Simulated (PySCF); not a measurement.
**Relativistic effects on the NMR shieldings of `[CH3][GeH]([CH3])[CH3]`, C₃H₁₀Ge**

Molfile (atoms numbered from 1):
```
C3H10Ge
     RDKit          3D

 14 13  0  0  0  0  0  0  0  0999 V2000
   -0.0327    1.7426   -0.6275 C   0  0  0  0  0  0  0  0  0  0  0  0
    0.1314    0.1406    0.4831 Ge  0  0  0  0  0  4  0  0  0  0  0  0
    1.5155   -1.0340   -0.2462 C   0  0  0  0  0  0  0  0  0  0  0  0
   -1.5796   -0.8061    0.5401 C   0  0  0  0  0  0  0  0  0  0  0  0
    0.9058    2.3165   -0.6277 H   0  0  0  0  0  0  0  0  0  0  0  0
   -0.2668    1.4638   -1.6663 H   0  0  0  0  0  0  0  0  0  0  0  0
   -0.8363    2.3958   -0.2563 H   0  0  0  0  0  0  0  0  0  0  0  0
    0.5292    0.5588    1.9203 H   0  0  0  0  0  0  0  0  0  0  0  0
    1.6184   -1.9435    0.3641 H   0  0  0  0  0  0  0  0  0  0  0  0
    1.2591   -1.3344   -1.2736 H   0  0  0  0  0  0  0  0  0  0  0  0
    2.4893   -0.5226   -0.2692 H   0  0  0  0  0  0  0  0  0  0  0  0
   -1.8785   -1.1147   -0.4733 H   0  0  0  0  0  0  0  0  0  0  0  0
   -2.3702   -0.1614    0.9517 H   0  0  0  0  0  0  0  0  0  0  0  0
   -1.5072   -1.7071    1.1674 H   0  0  0  0  0  0  0  0  0  0  0  0
  1  2  1  0
  2  3  1  0
  2  4  1  0
  1  5  1  0
  1  6  1  0
  1  7  1  0
  2  8  1  0
  3  9  1  0
  3 10  1  0
  3 11  1  0
  4 12  1  0
  4 13  1  0
  4 14  1  0
M  END
```

Calculated values (PySCF 2.14.0): GIAO shieldings, PBE/pcSseg-1 (x2c-TZVPall-2c with s functions decontracted on Ge), isolated molecule, Gaussian nuclear model, PBE0-D3(BJ)/def2-SVP geometry.

Equivalent atoms are averaged.

Isotropic shieldings, scalar-relativistic X2C:
| atoms | σ (ppm) |
| --- | --- |
| Ge2 | 1344 |
| C1/C3/C4 | 179.5 |
| H5/H6/H7/H9/H10/H11/H12/H13/H14 | 30.89 |
| H8 | 26.58 |

Question: What does spin–orbit coupling add to each value?

Answer: 
| atoms | place against the nearest atom past Zn | spin change | σ, full (ppm) |
| --- | --- | --- | --- |
| Ge2 | itself | +188 | 1532 |
| C1/C3/C4 | bonded | +1.7 | 181.2 |
| H5/H6/H7/H9/H10/H11/H12/H13/H14 | 2 bonds away | -0.06 | 30.84 |
| H8 | bonded | +0.09 | 26.68 |

Spin change: spin–orbit X2C less spin-free X2C; at a heavy nucleus it also holds the spin-dependent field terms, which shield all compounds of the element alike (a few ppm at F already). Among H and C the largest spin change is at C1/C3/C4 (bonded): shielded by 1.7 ppm, so its chemical shift falls against a spin-free estimate.

Question: How much does spin–orbit coupling lower the total energy, and what happens to the HOMO–LUMO gap?

Answer: With screened-nuclear spin–orbit coupling the energy falls by 1.1 eV, nearly all of it in the cores of the heavy atoms; the gap goes from 7.50 to 7.47 eV.

Of two timed runs behind this (inputs of 14 atoms), the shorter took 14 s of wall time and the longer 30 s, on one thread of Arm Neoverse V1. The hosts were shared, so the times are rough.
